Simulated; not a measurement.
**Nudged elastic band run: C$_{2}$H$_{5}$FOSi**

input.yaml

```yaml
crystal:
  periodic: [false, false, false]
  atoms:
    - { symbol: F, position_ang: [-2.378062, 0.069513, -0.273578] }
    - { symbol: Si, position_ang: [-0.905921, 0.22415, 0.410419] }
    - { symbol: C, position_ang: [0.364545, -1.169937, 0.242148] }
    - { symbol: O, position_ang: [1.332751, -0.158692, -0.135255] }
    - { symbol: C, position_ang: [0.526388, 0.958452, -0.587178] }
    - { symbol: H, position_ang: [-1.132475, 0.773548, 1.775271] }
    - { symbol: H, position_ang: [0.712393, -1.726917, 1.126828] }
    - { symbol: H, position_ang: [0.178926, -1.891824, -0.577032] }
    - { symbol: H, position_ang: [0.989199, 1.913629, -0.291677] }
    - { symbol: H, position_ang: [0.395557, 0.956777, -1.686947] }
magnetization:
  spin_polarized: true
basis:
  gaussian: { orbitals: def2-SVP }
hamiltonian:
  xc: b3lyp
neb:
  order_check: false
  images: 5
  f_tol: 0.05
  max_iterations: 46
  final_atoms:
    - { symbol: F, position_ang: [-2.4464903, 0.15633595, -0.11503558] }
    - { symbol: Si, position_ang: [-0.95748184, 0.37057196, 0.53541548] }
    - { symbol: C, position_ang: [0.2907172, -1.02693732, 0.08850674] }
    - { symbol: O, position_ang: [1.19532782, -0.01193476, -0.55225154] }
    - { symbol: C, position_ang: [0.22933808, 1.30559532, -0.44147136] }
    - { symbol: H, position_ang: [-1.29492899, 0.48312441, 1.98430179] }
    - { symbol: H, position_ang: [0.87262181, -1.49218039, 0.89633802] }
    - { symbol: H, position_ang: [0.0153085, -1.79080722, -0.65384281] }
    - { symbol: H, position_ang: [0.89389971, 2.14868338, -0.23808571] }
    - { symbol: H, position_ang: [1.28498901, -0.19375233, -1.50087604] }
  initial_path:
    images:
      - { positions_ang: [[-2.378062, 0.069513, -0.273578], [-0.905921, 0.22415, 0.410419], [0.364545, -1.169937, 0.242148], [1.332751, -0.158692, -0.135255], [0.526388, 0.958452, -0.587178], [-1.132475, 0.773548, 1.775271], [0.712393, -1.726917, 1.126828], [0.178926, -1.891824, -0.577032], [0.989199, 1.913629, -0.291677], [0.395557, 0.956777, -1.686947]] }
      - { positions_ang: [[-2.34269568, 0.03769524, -0.30794838], [-0.93513608, 0.22917308, 0.42950661], [0.33411798, -1.12715206, 0.21339045], [1.22269011, -0.1742975, -0.3726041], [0.47417385, 0.99105069, -0.55864807], [-1.16499337, 0.74865902, 1.80737979], [0.81486075, -1.5655588, 1.08363093], [0.11627812, -1.9179654, -0.47043351], [1.02085552, 1.83325706, -0.14789841], [0.54314978, 0.89383766, -1.67337632]] }
      - { positions_ang: [[-2.30732937, 0.00587748, -0.34231876], [-0.96435115, 0.23419615, 0.44859422], [0.30369097, -1.08436712, 0.1846329], [1.11262922, -0.18990299, -0.6099532], [0.4219597, 1.02364939, -0.53011814], [-1.19751173, 0.72377004, 1.83948857], [0.9173285, -1.40420059, 1.04043386], [0.05363024, -1.94410679, -0.36383501], [1.05251205, 1.75288512, -0.00411982], [0.69074257, 0.83089831, -1.65980563]] }
      - { positions_ang: [[-2.27196305, -0.02594028, -0.37668914], [-0.99356623, 0.23921923, 0.46768183], [0.27326395, -1.04158217, 0.15587535], [1.00256833, -0.20550849, -0.8473023], [0.36974555, 1.05624808, -0.5015882], [-1.2300301, 0.69888106, 1.87159736], [1.01979625, -1.24284239, 0.99723679], [-0.00901763, -1.97024819, -0.25723652], [1.08416857, 1.67251318, 0.13965877], [0.83833535, 0.76795897, -1.64623495]] }
      - { positions_ang: [[-2.3301388, 0.03481846, -0.28947128], [-0.9815381, 0.28300347, 0.49025971], [0.2790817, -1.03670056, 0.13341915], [1.06682149, -0.14098391, -0.74895204], [0.32294306, 1.13936383, -0.48154926], [-1.25166306, 0.62696218, 1.9091655], [0.97073811, -1.32595506, 0.96360387], [-0.00090892, -1.91043453, -0.38943862], [1.02074562, 1.83123658, 0.01374395], [0.9872199, 0.44738854, -1.59778198]] }
      - { positions_ang: [[-2.38831455, 0.0955772, -0.20225343], [-0.96950997, 0.32678771, 0.5128376], [0.28489945, -1.03181894, 0.11096294], [1.13107466, -0.07645933, -0.65060179], [0.27614057, 1.22247957, -0.46151031], [-1.27329603, 0.5550433, 1.94673365], [0.92167996, -1.40906772, 0.92997095], [0.00719979, -1.85062088, -0.52164071], [0.95732266, 1.98995998, -0.11217088], [1.13610445, 0.1268181, -1.54932901]] }
      - { positions_ang: [[-2.4464903, 0.15633595, -0.11503558], [-0.95748184, 0.37057196, 0.53541548], [0.2907172, -1.02693732, 0.08850674], [1.19532782, -0.01193476, -0.55225154], [0.22933808, 1.30559532, -0.44147136], [-1.29492899, 0.48312441, 1.98430179], [0.87262181, -1.49218039, 0.89633802], [0.0153085, -1.79080722, -0.65384281], [0.89389971, 2.14868338, -0.23808571], [1.28498901, -0.19375233, -1.50087604]] }
```

Run as:

```bash
$ dft run input.yaml --threads 2 --pin off --max-ram 3072MiB --backend cpu --events-out ev --progress --plain --runs-dir out
```

Output, in part (warnings, iteration lines, the closing report on the highest movable image, with atoms numbered from 0):

```
NEB end point (image 0): max|allowed force component| = 1.363e-2 eV/Å (the criterion of neb.relax_end_points is 1.000e-2)
NEB end point (image 6): max|allowed force component| = 1.754e-2 eV/Å (the criterion of neb.relax_end_points is 1.000e-2)
NEB iter   1: max|band force component| = 4.911e0 eV/Å  barrier→ = 4.2929 eV  barrier← = 1.3825 eV  Δτ_max = 0.1975 Å  (204 SCF iters)
NEB iter   2: max|band force component| = 2.699e0 eV/Å  barrier→ = 3.6725 eV  barrier← = 0.7621 eV  Δτ_max = 0.2000 Å  (156 SCF iters)
NEB iter   3: max|band force component| = 1.748e0 eV/Å  barrier→ = 3.3182 eV  barrier← = 0.4078 eV  Δτ_max = 0.1966 Å  (156 SCF iters)
NEB iter   4: max|band force component| = 8.378e-1 eV/Å  barrier→ = 3.2613 eV  barrier← = 0.3509 eV  Δτ_max = 0.1893 Å  (152 SCF iters)
NEB iter   5: max|band force component| = 1.214e0 eV/Å  barrier→ = 3.1995 eV  barrier← = 0.2891 eV  Δτ_max = 0.0952 Å  (156 SCF iters)
NEB iter   6: max|band force component| = 1.612e0 eV/Å  barrier→ = 3.1242 eV  barrier← = 0.2137 eV  Δτ_max = 0.0475 Å  (152 SCF iters)
NEB iter   7: max|band force component| = 1.427e0 eV/Å  barrier→ = 3.0937 eV  barrier← = 0.1832 eV  Δτ_max = 0.0946 Å  (148 SCF iters)
NEB iter   8: max|band force component| = 1.597e0 eV/Å  barrier→ = 3.0636 eV  barrier← = 0.1531 eV  Δτ_max = 0.0886 Å  (149 SCF iters)
NEB iter   9: max|band force component| = 1.973e0 eV/Å  barrier→ = 3.0188 eV  barrier← = 0.1083 eV  CI = image 4  Δτ_max = 0.1918 Å  (147 SCF iters)
NEB iter  10: max|band force component| = 7.710e-1 eV/Å  barrier→ = 3.2066 eV  barrier← = 0.2962 eV  CI = image 4  Δτ_max = 0.1996 Å  (161 SCF iters)
NEB iter  11: max|band force component| = 1.102e0 eV/Å  barrier→ = 3.2143 eV  barrier← = 0.3039 eV  CI = image 4  Δτ_max = 0.0808 Å  (161 SCF iters)
NEB iter  12: max|band force component| = 6.927e-1 eV/Å  barrier→ = 3.1872 eV  barrier← = 0.2767 eV  CI = image 4  Δτ_max = 0.0251 Å  (158 SCF iters)
NEB iter  13: max|band force component| = 2.079e-1 eV/Å  barrier→ = 3.1872 eV  barrier← = 0.2768 eV  CI = image 4  Δτ_max = 0.0192 Å  (152 SCF iters)
NEB iter  14: max|band force component| = 4.815e-2 eV/Å  barrier→ = 3.1868 eV  barrier← = 0.2764 eV  CI = image 4  Δτ_max = 0.0000 Å  (307 SCF iters)
Total energy: -14786.79450078 eV, -543.4046750542 hartree
Atom 0 at    -2.380383     0.146653    -0.225859 Å, force     0.034930     0.006978     0.028797 eV/Å
Atom 1 at    -0.910820     0.306084     0.470045 Å, force    -0.045276     0.000532    -0.039323 eV/Å
Atom 2 at     0.334040    -1.087771     0.098975 Å, force     0.001514    -0.011183     0.005033 eV/Å
Atom 3 at     1.313245    -0.193866    -0.541480 Å, force    -0.004120     0.015688    -0.012381 eV/Å
Atom 4 at     0.269088     1.307827    -0.531720 Å, force    -0.004575    -0.001382    -0.012824 eV/Å
Atom 5 at    -1.229069     0.536141     1.906198 Å, force     0.005556    -0.001584     0.001299 eV/Å
Atom 6 at     0.838959    -1.506347     0.982147 Å, force     0.001377    -0.003640    -0.002380 eV/Å
Atom 7 at     0.057014    -1.915997    -0.572254 Å, force    -0.001251     0.001194    -0.000248 eV/Å
Atom 8 at     0.939260     2.109665    -0.198856 Å, force     0.001054    -0.001369     0.002716 eV/Å
Atom 9 at     0.851968     0.246309    -1.384196 Å, force     0.010791    -0.005235     0.029311 eV/Å
Dipole moment:     0.230709    -0.229655     0.230047 e Å
```

It converged. Neighbouring images differ by up to 1.3 eV, so the band resolves the path poorly. A vibrational analysis at the climbing image gives one clearly imaginary mode, 946i cm⁻¹: a first-order saddle point. The orbitals were unrestricted but ended closed-shell.

Final band (atoms are numbered from 1 in the order of the input):

```json
{"image": "0", "path coordinate (Å)": "0.00", "energy (kJ/mol)": "0.0", "C5–H10 (Å)": "1.11", "O4–H10 (Å)": "2.13"}
{"image": "1", "path coordinate (Å)": "0.32", "energy (kJ/mol)": "25.0", "C5–H10 (Å)": "1.09", "O4–H10 (Å)": "1.94"}
{"image": "2", "path coordinate (Å)": "0.64", "energy (kJ/mol)": "125.9", "C5–H10 (Å)": "1.09", "O4–H10 (Å)": "1.65"}
{"image": "3", "path coordinate (Å)": "0.96", "energy (kJ/mol)": "255.5", "C5–H10 (Å)": "1.20", "O4–H10 (Å)": "1.35"}
{"image": "4", "path coordinate (Å)": "1.28", "energy (kJ/mol)": "307.5", "C5–H10 (Å)": "1.48", "O4–H10 (Å)": "1.06"}
{"image": "5", "path coordinate (Å)": "1.68", "energy (kJ/mol)": "291.4", "C5–H10 (Å)": "1.88", "O4–H10 (Å)": "0.97"}
{"image": "6", "path coordinate (Å)": "2.08", "energy (kJ/mol)": "280.8", "C5–H10 (Å)": "2.12", "O4–H10 (Å)": "0.97"}
```

Run time: 8.5 min on 2 threads of Intel(R) Xeon(R) Processor @ 2.50GHz (Skylake/Cascade Lake) (shared host), peak memory 0.3 GiB.
